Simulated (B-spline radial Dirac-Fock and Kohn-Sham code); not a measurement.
# Ionisation cross sections of Ne⁺ by electron impact

System: Ne⁺, configuration [He] 2s2 2p5.

The run's input, task.json:

```json
{"items": [{
  "Z": 10,
  "q": 1,
  "cfg": [[1, 0, 2], [2, 0, 2], [2, 1, 5]],
  "A": 20,
  "rrms": 3.0055,
  "do": "impact",
  "T": [10.0, 15.0, 20.0, 30.0, 40.0, 50.0, 70.0, 100.0, 150.0, 200.0, 300.0, 500.0, 1000.0, 2000.0, 3000.0, 5000.0, 10000.0, 15000.0, 20000.0, 30000.0, 50000.0, 100000.0, 200000.0, 300000.0, 1000000.0],
  "ie": 40.963
}]}
```

Launch: `python xray2_run.py task.json out`

Model: the relativistic binary-encounter-Bethe (RBEB) model with Dirac-Fock orbital kinetic energies; direct ionisation only. Program: a radial atomic solver. For shells bound by less than 100 eV the term U + B of the denominator is divided by n when n is 3 or more, and by 2 for n = 1, 2 in singly charged ions. Excitation-autoionisation and multiple ionisation are left out; it is a semi-empirical estimate, least reliable for totals near the maximum.

Orbital inputs (open shells are filled statistically over j, and the NIST value is set on the highest orbital of the configuration average):

| subshell | N | B (eV) | source of B | U (eV) |
| --- | --- | --- | --- | --- |
| 1s | 2 | 915.9 | Dirac-Fock −ε | 1264.5 |
| 2s | 2 | 71.43 | Dirac-Fock −ε | 152.1 |
| 2p1/2 | 1.67 | 41.09 | NIST ionisation energy + computed splitting | 131.8 |
| 2p3/2 | 3.33 | 40.96 | NIST ionisation energy | 131.2 |

Q: What cross sections does the model give, and where is the maximum?

A: On this grid the total peaks at 200 eV with 0.405 × 10⁻¹⁶ cm², about 4.9 times the lowest threshold.

| T (eV) | total (b) | K shell (b) | L shell (b) |
| --- | --- | --- | --- |
| 50 | 7.17e+06 | – | 7.17e+06 |
| 70 | 2.00e+07 | – | 2.00e+07 |
| 100 | 3.19e+07 | – | 3.19e+07 |
| 150 | 3.92e+07 | – | 3.92e+07 |
| 200 | 4.05e+07 | – | 4.05e+07 |
| 300 | 3.81e+07 | – | 3.81e+07 |
| 500 | 3.14e+07 | – | 3.14e+07 |
| 1000 | 2.12e+07 | 2190 | 2.12e+07 |
| 2000 | 1.31e+07 | 20600 | 1.31e+07 |
| 3000 | 9.62e+06 | 26200 | 9.60e+06 |
| 5000 | 6.43e+06 | 27300 | 6.40e+06 |
| 10000 | 3.66e+06 | 22400 | 3.64e+06 |
| 15000 | 2.62e+06 | 18500 | 2.61e+06 |
| 20000 | 2.07e+06 | 15700 | 2.06e+06 |
| 30000 | 1.49e+06 | 12300 | 1.48e+06 |
| 50000 | 1.00e+06 | 8850 | 993000 |
| 100000 | 608000 | 5740 | 602000 |
| 200000 | 402000 | 3970 | 398000 |
| 300000 | 334000 | 3370 | 331000 |
| 1e+06 | 257000 | 2730 | 254000 |
